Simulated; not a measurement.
# CH2BOZn: structure from calculated spectroscopic constants

These gas-phase data were calculated for one isomer of CH2BOZn at PBE0-D3(BJ)/def2-SVP (harmonic, unscaled wavenumbers; equilibrium rotational constants with average atomic masses):

* rotational constants: 18.11, 2.127, 1.927 GHz
* all wavenumbers above 1500 cm⁻¹: 3179, 3099, 2049
* dipole moment: 4.39 D (PBE0/def2-TZVPD)

Candidates:

(1) the doublet with the links of `O=B[CH2][Zn]`
(2) `O=B[CH][ZnH]`, a doublet

**Question.** Which candidate do the data belong to?

**Answer.** Candidate (1). 2 modes lie between 2750 and 3290 cm⁻¹, one for each C–H bond, while (2) has 1.

The same quantities for all candidates:

```
     rotational constants (GHz)  wavenumbers above 1500 cm⁻¹  dipole (D)  E above the lowest, PBE0-D3(BJ)/def2-SVP (kcal/mol)
(1)         18.11, 2.127, 1.927             3179, 3099, 2049        4.39                                                  0.0
(2)         29.27, 1.867, 1.755             3179, 2014, 1895        3.95                                                 24.3
```

Harmonic stretches to hydrogen usually lie a few per cent above observed fundamentals. Each candidate is one conformer. Open shells are spin-unrestricted. Programs: an electronic-structure code.

Time and hardware: 6 timed runs behind this (inputs of 6 atoms) took 6.6 to 50 s of wall time each (median 22 s), on 2 threads of Arm Neoverse V2. Launch command: `dft run input.yaml --threads 2 --pin off --max-ram 4350MiB --events-out events.jsonl --progress --plain --runs-dir runs`. The hosts were shared, so the times are rough. The program was a development build.
